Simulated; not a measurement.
Species: Ac4.5+. Configuration: [Xe] 4f14 5d10 6p6 6s(up 0.5, down 0) (fractional occupations, a model configuration). Method: scalar-relativistic Kohn-Sham, PBE, spin-polarised, spherical densities, point nucleus; computed with a radial shooting solver on a logarithmic mesh with Libxc functionals.

Normalised radial functions P(r) = r R(r), r in bohr:

r         5d down
0.001565   0.0001
0.002104   0.0002
0.002807   0.0003
0.003773   0.0007
0.005073   0.0015
0.006766   0.0033
0.009097   0.0070
0.01223    0.0148
0.01631    0.0299
0.02193    0.0592
0.02949    0.1115
0.03933    0.1924
0.05288    0.3047
0.07052    0.4135
0.09482    0.4494
0.1275     0.3016
0.17      -0.0604
0.2286    -0.4979
0.3073    -0.6381
0.4099    -0.2361
0.5511     0.5382
0.741      1.1191
0.9883     1.1243
1.329      0.7083
1.772      0.2947
2.383      0.0719
3.203      0.0091
4.272      0.0005
5.744      0.0000

5d down: eigenvalue -124.15 eV, 2 radial nodes at r = 0.163, 0.451 bohr, <r> = 0.953 bohr, 90 % of the charge inside 1.39 bohr.

Timing: the calculation behind this took 0.47 s of wall time on one thread (processor not recorded).
